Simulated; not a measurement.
Species: CN$_{2}$, charge 0, multiplicity 3. 
Structure (B3LYP-D3(BJ)/def2-TZVP minimum search):
```
C
N 1 1.2242
N 1 1.2242 2 180.00
```
Charge 0, spin multiplicity 3.

Basis-set convergence of Hartree-Fock and CCSD(T) correlation energies (hartree) with the program. Cores are frozen in MP2, double hybrids, RPA and coupled cluster. Open shells: UHF or UKS. Spin-orbit coupling is left out. No relativistic terms.

The UHF reference is spin-contaminated (<S^2> 0.40 over the pure value in the largest basis). 

```json
[
 {"basis": "cc-pVDZ", "functions": "42", "E(HF)": "-146.72837", "E(corr, CCSD(T))": "-0.39525"},
 {"basis": "cc-pVTZ", "functions": "90", "E(HF)": "-146.76293", "E(corr, CCSD(T))": "-0.48723"},
 {"basis": "cc-pVQZ", "functions": "165", "E(HF)": "-146.77236", "E(corr, CCSD(T))": "-0.51665"}
]
```

Question: Extrapolate the correlation energy of the two largest sets (X = 3 and 4) as X^-3.

Answer: E(corr) = (64·(-0.51665) - 27·(-0.48723))/37 = -0.5381 Eh, an estimate of the basis-set limit. The largest set recovers 96.0 % of it.
